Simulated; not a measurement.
Reactions of `BN=CC`.

Computed with an electronic-structure code on PBE0-D4/def2-TZVP structures; ΔE is electronic, products minus reactants. CCSD(T)/CBS is the MP2 limit (def2-TZVPP, def2-QZVPP) plus CCSD(T) − MP2 in def2-TZVPP, frozen cores. This one scheme is used for every species. Double bonds are as drawn, so ΔE can hold a change between cis and trans. Each species was taken in one conformer, which may not be the lowest.

```csv
reaction,HF/CBS(def2) (kJ/mol)
`BN=CC` + `NB(O)Cl` → `BOB(N)Cl` + `CC=N`,-21
`BN=CC` + `CB(O)[SiH3]` → `BB(C)O` + `C/C=N\[SiH3]`,71
`BN=CC` + NH₃ → `BN` + `CC=N`,-38
`BN=CC` + `C=C(N)O` → `BOC(=C)N` + `CC=N`,-15
`BN=CC` + `CB(Cl)Cl` → `CCB(Cl)Cl` + `BN=C`,36
`BN=CC` + HCl → `B/N=C\Cl` + CH₄,18
```

(1) Give the CCSD(T)/CBS values in the same order. (Estimate.)

Largest T1 diagnostic: 0.016, for `BN=C`.

## Answers

(1) The calculation gave: -1, 98, -25, -7, 31, 16 kJ/mol.

Wall-clock times of runs on species here: PBE0-D4/def2-TZVP vibrational analysis (16 runs), 1.5 s to 3.1 min each. They ran on 2 to 4 threads of various AMD EPYC, Arm Neoverse and Intel Xeon processors (where recorded). Some shared hosts; development build.
